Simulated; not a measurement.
`B[SiH2]CN` + `C1CC1` → `BC1CC1` + `NC[SiH3]`  (formal exchange of groups at a B–Si bond)

Computed with an electronic-structure code on PBE0-D4/def2-TZVP structures; ΔE is electronic, products minus reactants. CCSD(T)/CBS is the MP2 limit (def2-TZVPP, def2-QZVPP) plus CCSD(T) − MP2 in def2-TZVPP, frozen cores. Functionals use def2-TZVPP. One conformer a species, not always the lowest.

`B[SiH2]CN`:

Cartesian coordinates in Å:
```
B -1.817 -1.503 -0.349
Si -0.359 -0.507 0.609
C 0.486 0.827 -0.422
N 1.593 1.438 0.301
H -2.033 -1.381 -1.520
H -2.503 -2.280 0.250
H -0.869 0.071 1.886
H 0.668 -1.534 0.982
H 0.754 0.392 -1.400
H -0.266 1.597 -0.631
H 2.062 2.136 -0.262
H 2.285 0.745 0.556
```

`C1CC1`:

Cartesian coordinates in Å:
```
C -0.736 -0.373 -0.257
C 0.306 -0.150 0.794
C 0.430 0.523 -0.537
H -0.766 -1.338 -0.747
H -1.707 0.086 -0.116
H 0.984 -0.964 1.019
H 0.043 0.460 1.650
H 0.252 1.590 -0.587
H 1.193 0.166 -1.218
```

`BC1CC1`:

Z-matrix (Å, degrees):
```
C
C 1 1.534
C 1 1.532 2 57.2
B 1 1.518 2 117.3 3 106.9
H 1 1.085 2 114.1 3 -104.2
H 2 1.082 1 117.2 3 -109.5
H 2 1.083 1 115.5 3 110.2
H 3 1.083 1 115.6 2 -110.1
H 3 1.082 1 117.2 2 109.6
H 4 1.201 1 118.6 2 -33.4
H 4 1.198 1 122.4 2 146.4
```

`NC[SiH3]`:

Cartesian coordinates in Å:
```
N 1.049 -0.313 1.045
C 0.137 0.597 0.362
Si -0.658 -0.268 -1.110
H 0.551 -1.109 1.422
H 1.511 0.144 1.822
H 0.712 1.441 -0.034
H -0.649 1.033 0.999
H -1.321 -1.520 -0.648
H 0.358 -0.619 -2.135
H -1.690 0.613 -1.722
```

```csv
species,r2SCAN0 energy (Eh)
`B[SiH2]CN`,-411.89506
`C1CC1`,-117.85398
`BC1CC1`,-143.27741
`NC[SiH3]`,-386.49262
```

Task: Work out ΔE.

Result: ΔE = (-143.27741) + (-386.49262) − (-411.89506) − (-117.85398) = -0.02099 Eh = -13.2 kcal/mol. CCSD(T)/CBS gives -13.3 kcal/mol.

Largest T1 diagnostic among the species: 0.011.

Leaving LDA and LC-ωPBE aside and taking each functional with its dispersion term where it has one, the values, not all of them listed here, spread over 1.6 kcal/mol, from ωB97M-V to PBE0-D4. LDA lies −1.7 kcal/mol from PBE without D4.

Wall times of runs on species here (9 to 12 atoms): PBE0-D4/def2-TZVPP single point (4 runs), 1.9 to 4.1 s each; LC-wPBE/def2-TZVPP single point (3 runs), 2 to 4.1 s each; wB97M-V/def2-TZVPP single point (4 runs), 9 to 18 s each; PBE0-D4/def2-TZVP relaxation (4 runs), 9.5 s to 1.7 min each; CCSD(T)/def2-TZVPP single point (4 runs), 32 s to 11 min each; PBE0-D4/def2-TZVP vibrational analysis (4 runs), 75 s to 3.7 min each. They ran on 2 threads of Arm Neoverse V1 or Arm Neoverse V2 (where recorded). Some hosts were shared, and the program was a development build.
